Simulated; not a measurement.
Values are calculated unless marked as measured or tabulated.
Kinetic energies: the exact non-interacting value of the Kohn-Sham orbitals and orbital-free approximations, in hartree. Species: C4+ [He]; Tc [Kr] 4d5 5s2; Cn [Rn] 5f14 6d10 7s2; B2+ [He] 2s1; Li+ [He]. Level of theory: non-relativistic Kohn-Sham, exchange-only PBE, spin-polarised, spherical densities, point nucleus (a radial shooting solver on a logarithmic mesh with Libxc functionals). Every spin shell is full or empty, so the densities are truly spherical. Functionals are evaluated on that one density, not self-consistently.

| functional | C4+ | Tc | Cn | B2+ | Li+ |
|---|---|---|---|---|---|
| exact | 32.2974 | 4204.26 | 40935.6 | 23.3339 | 7.21268 |
| Thomas-Fermi | 29.392 | 3971.7 | 39244 | 21.001 | 6.4872 |
| von Weizsacker | 32.297 | 1837.4 | 12934 | 22.174 | 7.2127 |
| TF + vW | 61.689 | 5809.1 | 52178 | 43.176 | 13.700 |
| TF + vW/9 | 32.981 | 4175.9 | 40681 | 23.465 | 7.2886 |
| TF + vW/5 | 35.851 | 4339.2 | 41831 | 25.436 | 7.9298 |
| APBEK | 32.793 | 4210.3 | 40957 | 23.410 | 7.2547 |
| revAPBEK | 33.080 | 4218.4 | 41004 | 23.605 | 7.3185 |
| Perdew 92 | 32.988 | 4176.3 | 40684 | 23.470 | 7.2902 |
| Thakkar | 32.908 | 4183.0 | 40583 | 23.473 | 7.2813 |
| Pearson | 31.369 | 4164.0 | 40633 | 22.410 | 6.9370 |
| LKT | 52.229 | 5060.2 | 46679 | 36.443 | 11.563 |
| Ernzerhof | 34.189 | 4188.6 | 40753 | 24.113 | 7.5387 |

Timing: 5 timed runs behind this took 0.07 to 0.35 s of wall time each (median 0.08 s), on one thread (processor not recorded).
